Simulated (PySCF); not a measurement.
Identify the unknown among the candidates.

All candidates are C5H11NO2Si.

- NMR, other nuclei: isotropic shieldings of nuclei other than C and H, by class: 221 (1 N), 309 (2 O), 406 (1 Si) ppm [GIAO PBE0/pcSseg-1]
- Rotational structure: rotational constants A, B, C: 1.817, 0.673, 0.537 GHz [GFN2-xTB]
- 1H NMR: chemical shifts (computed TMS as zero) by class: 4.44 (1 H), 3.85 (6 H), 3.56 (2 H), 0.89 (2 H) ppm [GIAO PBE0/pcSseg-1]
- Dipole: 1.34 D [PBE0/pcSseg-1]
- 13C NMR: chemical shifts (computed TMS as zero) by class: 114.2 (1 C), 87.6 (1 C), 51.2 (2 C), 36.3 (1 C) ppm [GIAO PBE0/pcSseg-1]

The electronic properties come from PySCF, for the isolated species, density fitting. Levels stand in brackets. Geometry: GFN2-xTB, one conformer, isolated molecule. Each NMR value is the plain mean over a class of atoms that symmetry, rotation or inversion makes alike.

**Question.** Which candidate is it?
A. `C[SiH2]CCC(=O)C(N)=O`
B. `C[C@]1(OC=O)CCN[SiH2]1`
C. `CO[SiH](C#CCN)OC`
D. `CN[Si@H]1CCOC(=O)C1`

**Answer.** C. It is `CO[SiH](C#CCN)OC`. Numbering: `[CH3:1][O:2][SiH:3]([C:4]#[C:5][CH2:6][NH2:7])[O:8][CH3:9]`. Its formula, C5H11NO2Si, gives 2 degrees of unsaturation: 0 rings and 2 π bonds in the structure found. 5 carbons fall into 4 classes; from least to most shielded: alkyne carbon [C5] (114.2 ppm), alkyne carbon [C4] (87.6 ppm), methoxy carbon [C1/C9] (51.2 ppm, 2 C), sp3 carbon bound to nitrogen [C6] (36.3 ppm). Hydrogen classes from least to most shielded: 1 H on an oxygen-bound silicon, Si3 (4.44 ppm), 6 H on 2 methoxy carbons, C1/C9 (3.85 ppm), 2 H on an sp3 carbon bound to nitrogen, C6 (3.56 ppm), 2 H on a primary amine nitrogen, N7 (0.89 ppm). The other shieldings belong to: 221 ppm, primary amine nitrogen [N7]; 309 ppm, silyl ether oxygen [O2/O8]; 406 ppm, oxygen-bound silicon [Si3]. The optimised geometry has point group C1 and is an asymmetric top.

The others, at the same levels:
- `C[SiH2]CCC(=O)C(N)=O` fails: it has 5 carbon classes against 4; its computed 13C shifts are 209.2 (1 C), 162.0 (1 C), 37.5 (1 C), 8.2 (1 C), -6.7 (1 C) ppm, 1H shifts are 6.84 (1 H), 4.50 (1 H), 4.12 (2 H), 3.30 (2 H), 0.92 (2 H), 0.15 (3 H) ppm and rotational constant A is 3.495 GHz (against 1.817 GHz).
- `C[C@]1(OC=O)CCN[SiH2]1` fails: it has 5 carbon classes against 4; its computed 13C shifts are 169.6 (1 C), 74.6 (1 C), 46.4 (1 C), 41.6 (1 C), 23.7 (1 C) ppm, 1H shifts are 8.09 (1 H), 5.05 (1 H), 4.93 (1 H), 3.44 (1 H), 3.25 (1 H), 2.20 (1 H), 1.84 (1 H), 1.39 (3 H), -0.12 (1 H) ppm and rotational constant A is 2.334 GHz (against 1.817 GHz).
- `CN[Si@H]1CCOC(=O)C1` fails: it has 5 carbon classes against 4; its computed 13C shifts are 174.0 (1 C), 66.3 (1 C), 31.3 (1 C), 22.5 (1 C), 15.7 (1 C) ppm, 1H shifts are 5.09 (1 H), 4.68 (1 H), 4.18 (1 H), 2.77 (3 H), 2.11 (1 H), 2.05 (1 H), 1.17 (1 H), 0.76 (1 H), 0.04 (1 H) ppm and rotational constant A is 2.839 GHz (against 1.817 GHz).

Each candidate is one conformer, not necessarily the lowest. The conformers computed, where there is a choice (atom-mapped SMILES and torsion angles):
- `[CH3:1][O:2][SiH:3]([C:4]#[C:5][CH2:6][NH2:7])[O:8][CH3:9]`: C1–O2–Si3–C4 57°, O2–Si3–O8–C9 -57°, H–N7–C6–C5 -59°, H–N7–C6–C5 59°

The conformers of `C[SiH2]CCC(=O)C(N)=O`, `C[C@]1(OC=O)CCN[SiH2]1` and `CN[Si@H]1CCOC(=O)C1` aren't listed.

Time and hardware: 4 timed runs behind this (PBE0/pcSseg-1 NMR shielding; inputs of 20 atoms) needed 38 to 78 s of wall time each, on one thread of various Arm Neoverse and Intel Xeon processors. The hosts were shared with other jobs.
